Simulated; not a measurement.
The gradient vanishes at this geometry of CH3F (point group C3v).

```xyz
5

C      0.0319     0.0553     0.0193
H      0.0510     0.0883     1.1098
H      1.0498     0.0293    -0.3732
H     -0.4995     0.9238    -0.3731
F     -0.6332    -1.0967    -0.3828
```
Charge 0, spin multiplicity 1.

Question: Minimum or saddle, according to B3LYP (VWN5)-D3(BJ)/def2-TZVP, restricted as run?

Answer: Minimum. Vibrational wavenumbers (cm⁻¹): 1051, 1193, 1193, 1487, 1493, 1493, 3029, 3108, 3108. The finite-difference Hessian keeps the D3 coordination weights fixed.
